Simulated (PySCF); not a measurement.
C2H10Si2, SMILES [SiH3]CC[SiH3]. Heavy atoms are numbered as in [SiH3:1][CH2:2][CH2:3][SiH3:4]. Hydrogens are named by the atom that carries them.

Geometry optimised at B3LYP-D3(BJ)/def2-SVP. The values are those of a single conformer.

Method: HF/def2-TZVP run with PySCF.

Atomic charges (e), one atom of each kind:

```tsv
atom	IAO	meta-Löwdin
Si1 (SiH3)	___	0.66
C2 (CH2)	___	-0.41
H on Si1	___	-0.15
H on C2	___	0.09
```

Q: Some entries are withheld; supply them. (An estimate is asked for; the answer gives what the named calculation found.)

A: 
- Si1 (SiH3), IAO: 0.82
- C2 (CH2), IAO: -0.52
- H on Si1, IAO: -0.18
- H on C2, IAO: 0.12

Computed Mayer and Wiberg (Löwdin basis) orders of the bonds:
| bond | Mayer | Wiberg |
|---|---|---|
| Si1–C2 | 0.97 | 1.14 |
| C2–C3 | 0.94 | 1.26 |
| C3–Si4 | 0.97 | 1.14 |
